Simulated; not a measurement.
Two isomers of C2H7AlOSi: A = `O/C=[C](\[AlH2])[SiH3]`, B = `O[SiH]1C[CH2][AlH]1`.

Computed with an electronic-structure code on PBE0-D4/def2-TZVP structures; ΔE is electronic, products minus reactants. CBS: MP2 limit from def2 TZ/QZ plus the TZ coupled-cluster correction, frozen cores. Functionals use def2-TZVPP. B3LYP here is the variant with VWN-RPA as its local correlation; programs differ in this. One conformer a species, not always the lowest.

A:

```xyz
12

O    -0.274    0.628   -2.347
C     0.371    0.013   -1.349
C     0.038   -0.016   -0.041
Al   -1.533    0.898    0.586
Si    1.152   -0.966    1.087
H    -1.059    1.080   -1.997
H     1.251   -0.490   -1.754
H    -1.985    0.907    2.100
H    -2.383    1.668   -0.531
H     2.277   -1.565    0.312
H     0.420   -2.063    1.781
H     1.724   -0.094    2.151
```

B:

Z-matrix (Å, degrees):
```
Si
C 1 1.910
O 1 1.663 2 114.1
Al 1 2.437 2 74.6 3 -107.7
H 1 1.498 2 112.0 3 123.6
C 2 1.554 1 104.9 3 87.4
H 2 1.096 1 115.9 3 -39.1
H 2 1.099 1 105.5 3 -156.6
H 3 0.959 1 116.8 2 84.2
H 4 1.594 1 148.9 2 -158.7
H 6 1.093 2 114.1 1 154.2
H 6 1.099 2 109.7 1 -86.6
```

Which is lower in electronic energy at CCSD(T)/CBS, and by how much? (Estimate.)

Computed: B, by 30.4 kcal/mol.

Give E(B) − E(A) in kcal/mol with HF/def2-TZVPP, MP2/def2-TZVPP, B3LYP, ωB97M-V, r2SCAN-D4, B2PLYP, CCSD/def2-TZVPP. (An estimate is asked.)

Computed: HF/def2-TZVPP -23.1, MP2/def2-TZVPP -30.7, B3LYP -26.1, ωB97M-V -29.2, r2SCAN-D4 -28.5, B2PLYP -27.5, CCSD/def2-TZVPP -29.7. None reverses the order clearly.

Largest T1 diagnostic: 0.014.

In def2-TZVPP, CCSD(T) changes the Hartree–Fock value by −6.0 kcal/mol (the triples alone add +0.7 kcal/mol) and MP2 changes it by −7.7 kcal/mol. From PBE to PBE0 (25 % exact exchange), in def2-TZVPP and without D4, E(B) − E(A) moves by −2.2 kcal/mol.

Wall times of runs on species here (12 atoms): PBE0-D4/def2-TZVPP single point (2 runs), 2.8 to 5.5 s each; r2SCAN-D4/def2-TZVPP single point (2 runs), 4.5 to 6.5 s each; B97M-V/def2-TZVPP single point, 12 s; PBE0-D4/def2-TZVP relaxation (2 runs), 24 to 46 s each; CCSD(T)/def2-TZVPP single point (2 runs), 2.1 to 3.1 min each; PBE0-D4/def2-TZVP vibrational analysis, 3.5 min. They ran on 4 threads of Arm Neoverse V1 or Arm Neoverse V2 (where recorded). Some hosts were shared, and the program was a development build.
